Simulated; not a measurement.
A set of 12 reactions (group exchange), with CCSD(T)/CBS values in kJ/mol:

```csv
reaction,ΔE
`N[CH2][Zn][SiH3]` + `CC=S` → `[SiH3]CC=S` + `N[CH2][ZnH]`,18.0
`[F][Cd][F]` + `OC(O)(O)Cl` → `[OH][Cd][F]` + `OC(O)(F)Cl`,39.5
`O[SiH](O)S` + `FC#CCCCl` → `O[SiH](S)CCl` + `OCC#CF`,172.3
`N[SiH2]N` + `CCC(O)(F)F` → `N[SiH2]C(O)(F)F` + `CCN`,149.4
`B[Se]C=O` + `CC` → `B[Se]CC` + `C=O`,33.9
`NC[NH][GaH][Cl]` + `C[SiH3]` → `[SiH3][CH2][GaH][Cl]` + `NCN`,48.6
`S=C=[N][GeH3]` + `C=NC(=C)C` → `C=N[C](=C)[GeH3]` + `CN=C=S`,95.7
`CCCCC(CC)CO` + `CCCCC` → `CCCCCCCC` + `CCC(C)CO`,-6.0
`C[Si](C)(P)Cl` + `C=C[Si](F)(F)Cl` → `C[Si](C)(Cl)/C=C\[Si](F)(F)Cl` + PH₃,26.0
`O/C=N/[SiH2]Cl` + `[CH3][AlH][CH2]F` → `[CH3][AlH][SiH2]Cl` + `O/C=N/CF`,71.8
`F[Si](Cl)(Cl)Cl` + `[Cl][SnH3]` → `[Cl][SnH2][Si](Cl)(Cl)Cl` + H–F,109.9
`B[SiH2][CH]1[NH][AlH]1` + `BO` → `B[SiH2]BO` + `[CH2]1[NH][AlH]1`,20.3
```

Isolated molecules relaxed with PBE0-D4/def2-TZVP; ΔE leaves out vibrations. CCSD(T)/CBS is the MP2 limit (def2-TZVPP, def2-QZVPP) plus CCSD(T) − MP2 in def2-TZVPP, frozen cores. This one scheme is used for every species. Double bonds are as drawn, so ΔE can hold a change between cis and trans. Functionals use def2-TZVPP. B3LYP here is the variant with VWN-RPA as its local correlation; programs differ in this. def2 core potentials past Kr. For Cd, Ga, Ge, Se, Sn outer-core shells are correlated without core-valence functions, which leaves a few kJ/mol of doubt a bond. Scalar relativity is left out up to krypton. One conformer a species, not always the lowest.

Give the mean, mean absolute and largest difference (level minus CCSD(T)/CBS, kJ/mol) for: PBE-D4, r2SCAN-D4, PBE0-D4, ωB97X-V, ωB97M-V, B2PLYP, PBE0, B3LYP, MP2/def2-TZVPP, MP2/def2-QZVPP, SCS-MP2/def2-QZVPP, HF/CBS(def2), MP2/CBS(def2), CCSD/CBS(def2). (An estimate is asked.)

The program gave:
```csv
level,mean,mean absolute,largest
PBE-D4,-5.1,10.5,-18.9
r2SCAN-D4,1.8,5.2,18.7
PBE0-D4,-3.1,6.5,-15.4
ωB97X-V,-0.3,4.4,12.9
ωB97M-V,0.9,3.9,13.1
B2PLYP,2.5,4.0,15.3
PBE0,-1.4,7.4,-15.8
B3LYP,2.0,7.0,17.0
MP2/def2-TZVPP,1.6,5.2,-11.4
MP2/def2-QZVPP,2.1,4.6,10.5
SCS-MP2/def2-QZVPP,2.3,4.6,8.9
HF/CBS(def2),8.7,10.8,45.0
MP2/CBS(def2),2.0,4.7,11.9
CCSD/CBS(def2),0.9,1.7,5.2
```

The largest T1 diagnostic in the set is 0.018, for `[F][Cd][F]` (customary mark 0.02).

CCSD(T)/CBS is a level of theory with its own doubt, and the functionals carry their triple-zeta basis error, so these figures describe this set and don't rank the functionals.

Wall-clock times of runs on species here (2 to 27 atoms): PBE-D4/def2-TZVPP single point (48 runs), 0.2 to 9.5 s each on 2 to 6 threads, plus one NVIDIA H100 GPU for 6 of the runs; B97M-V/def2-TZVPP single point (39 runs), 0.45 to 20 s each on 2 to 6 threads, plus one NVIDIA H100 GPU for 6 of the runs; MP2/def2-QZVPP single point (36 runs), 4.4 to 59 s each on 2 to 6 threads, plus one NVIDIA H100 GPU for 5 of the runs; PBE0-D4/def2-TZVP vibrational analysis (33 runs), 1.2 s to 5.8 min each on 2 to 4 threads. They ran on various AMD EPYC, Arm Neoverse and Intel Xeon processors (where recorded). Some hosts and some GPUs were shared with other jobs. The program was a development build.
